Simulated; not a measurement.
Reactions of FH4OPSi (`F[SiH2]OP`).

Calculated with an electronic-structure code (gas phase, PBE0-D4/def2-TZVP geometries, no zero-point term in ΔE). CCSD(T)/CBS adds triple-zeta CCSD(T) − MP2 to the extrapolated MP2 energy (def2 sets, frozen cores). This one scheme is used for every species. DFT in def2-TZVPP. For As, Ge, Se outer-core shells are correlated without core-valence functions, which leaves a few kJ/mol of doubt a bond. Scalar relativity is left out up to krypton. Each species was taken in one conformer, which may not be the lowest.

| reaction | PBE0-D4 (kJ/mol) | CCSD(T)/CBS(def2) (kJ/mol) |
| --- | --- | --- |
| `F[SiH2]OP` + `BN[SiH](C)C` → `C[SiH](C)NP` + `BO[SiH2]F` | 9 | 9 |
| `F[SiH2]OP` + `[AlH2][SiH3]` → `[SiH3][AlH][PH2]` + `O[SiH2]F` | -82 | -73 |
| `F[SiH2]OP` + `C[SiH2][SiH](F)[SiH3]` → `F[SiH]([SiH3])P` + `C[SiH2]O[SiH2]F` | -148 | -156 |
| `F[SiH2]OP` + `B[SiH](C)C` → `B[SiH2]F` + `C[SiH](C)OP` | 5 | 6 |
| `F[SiH2]OP` + H₂S → `PS` + `O[SiH2]F` | -28 | -19 |
| `F[SiH2]OP` + PH₃ → `PP` + `O[SiH2]F` | -25 | -17 |
| `F[SiH2]OP` + `C[SeH]` → `C[Se]P` + `O[SiH2]F` | -45 | -38 |
| `F[SiH2]OP` + `N[SiH3]` → `[SiH3]NP` + `O[SiH2]F` | -3 | 0 |
| `F[SiH2]OP` + `O[AsH2]` → `PO[AsH2]` + `O[SiH2]F` | 1 | 0 |
| `F[SiH2]OP` + `C[SiH2][GeH2][SH]` → `[PH2][GeH2][SH]` + `C[SiH2]O[SiH2]F` | -131 | -136 |

Largest T1 diagnostic: 0.014, for `[SiH3][AlH][PH2]`.

Wall times of runs on species here (3 to 15 atoms): PBE0-D4/def2-TZVPP single point (25 runs), 0.25 to 15 s each on 2 to 4 threads, plus one NVIDIA H100 GPU for 2 of the runs; PBE0-D4/def2-TZVP vibrational analysis (20 runs), 2.9 s to 4.7 min each on 2 to 4 threads. They ran on various AMD EPYC, Arm Neoverse and Intel Xeon processors (where recorded). Some hosts and some GPUs were shared, and the program was a development build.
